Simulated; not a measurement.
Ideal-gas functions of `[Cl][SnH]([Cl])[Br]` at 600 K and 1 bar, from a frequency run at PBE0-D4/def2-TZVP.

Molar mass 270.53 g/mol, point group Cs (symmetry number 1), electronic degeneracy 1, moments of inertia 291.853, 512.724, 707.031 u Å². Harmonic wavenumbers (cm⁻¹, unscaled): 89, 102, 121, 270, 382, 390, 551, 555, 1992.

Use S(trans) = R[1.5 ln M + 2.5 ln T − 1.1517]; rotational temperatures θ = 24.2544 K / I; S(rot) = R[ln(√π/σ · √(T³/θAθBθC)) + 1.5]; for each mode x = 1.438777 ν̃/T, S = R[x/(eˣ − 1) − ln(1 − e⁻ˣ)] and H = RT x/(eˣ − 1); 1 cm⁻¹ = 0.0119627 kJ/mol; R = 8.31446 J/(mol·K).

Question: By hand: the entropy, in J/(mol·K).

Answer: Translation 193.2. Rotation: θ = 0.0831, 0.0473, 0.0343 K, giving 134.1. Vibration, mode by mode: 21.17, 20.04, 18.63, 12.07, 9.33, 9.17, 6.58, 6.53, 0.41, in all 103.9. Electronic 0.0. Sum 431.2 J/(mol·K).

Question: By hand: H − E and G − E in kJ/mol, counted from the electronic energy.

Answer: Zero-point energy ½ × 4452 × 0.0119627 = 26.6; thermal vibration 27.8; translation, rotation and pV give 4 RT = 20.0. H − E = 74.4 kJ/mol, and G − E = 74.4 − 600 × 431.2/1000 = -184.3 kJ/mol.

Vibration gives 24 % of the entropy, 59.8 J/(mol·K) of it from the modes under 150 cm⁻¹: soft modes count most, and the harmonic formula is weakest for them.

Wall times of runs on this molecule (5 atoms): PBE0-D4/def2-TZVP relaxation, 22 s; PBE0-D4/def2-TZVP vibrational analysis, 36 s. They ran on one NVIDIA H100 GPU, with 2 threads of AMD EPYC 7R13. The hosts and some GPUs were shared, so the times are rough. The program was a development build.
